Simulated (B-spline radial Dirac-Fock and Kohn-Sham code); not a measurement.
Two-hole binding energies of Cf³⁺

System: Cf³⁺, [Rn] 5f7 6d2 (not the ground configuration).

Calculated with a B-spline atomic structure program, using Dirac-Fock ΔSCF + Breit + QED. U is the two-hole binding energy less the two single-hole energies, the effective repulsion of the holes after relaxation. Each two-hole energy is an average over J within one jj subconfiguration.

```
          holes  E(a) (eV)  E(b) (eV)  E(ab) (eV)  U (eV)
   1s⁻¹ 2p3/2⁻¹   134984.3    19955.8    155427.5   487.4
           2s⁻²    26069.6    26069.6     52500.6   361.3
   2s⁻¹ 2p3/2⁻¹    26069.6    19955.8     46327.7   302.3
2p1/2⁻¹ 2p3/2⁻¹    25157.7    19955.8           ?       ?
   2s⁻¹ 3p3/2⁻¹    26069.6     5177.5     31380.9   133.8
2p1/2⁻¹ 3d3/2⁻¹    25157.7     4537.3     29847.2   152.2
2p3/2⁻¹ 3d3/2⁻¹    19955.8     4537.3     24646.9   153.9
        3d3/2⁻²     4537.3     4537.3      9188.3   113.7
4d3/2⁻¹ 4d5/2⁻¹     1047.1      987.3      2076.2    41.8
        4d5/2⁻²      987.3      987.3      2015.3    40.8
        4f5/2⁻²      589.2      589.2      1221.4    43.1
4f5/2⁻¹ 4f7/2⁻¹      589.2      573.3      1206.7    44.2
        5p3/2⁻²      308.6      308.6       639.5    22.4
        5d3/2⁻²      188.8      188.8       398.6    20.9
```

Q: Give the missing two-hole energy and U.

A: E(ab) = 45485.2 eV and U = 371.7 eV.
